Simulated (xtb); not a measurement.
xtb input:

```bash
xtb mol.xyz --gfn 1 --sp --chrg 0 --uhf 0
```
mol.xyz:
```
16

C      2.49687042    -0.60446817     0.16508473
C      1.13015804    -0.06323212    -0.07042139
C      0.69777047     1.02965613    -0.78082640
C     -0.72254970     1.08529557    -0.67588512
C     -1.12971357     0.02529581     0.09655071
N      0.00776744    -0.66296463     0.45662897
C     -2.48499279    -0.40930927     0.53317296
H      2.60742680    -1.62327767    -0.21917868
H      2.75355187    -0.62421532     1.22884155
H      3.23237101     0.02012223    -0.34007384
H      1.33385289     1.71446089    -1.31749725
H     -1.37527028     1.82058775    -1.11733191
H      0.01746320    -1.49051571     1.02661986
H     -2.72966933    -1.41420293     0.17515616
H     -3.23581122     0.27350600     0.13783204
H     -2.58354426    -0.41514057     1.62317639
```

Predict the final energy.

-20.73759 Eh (GFN1-xTB).
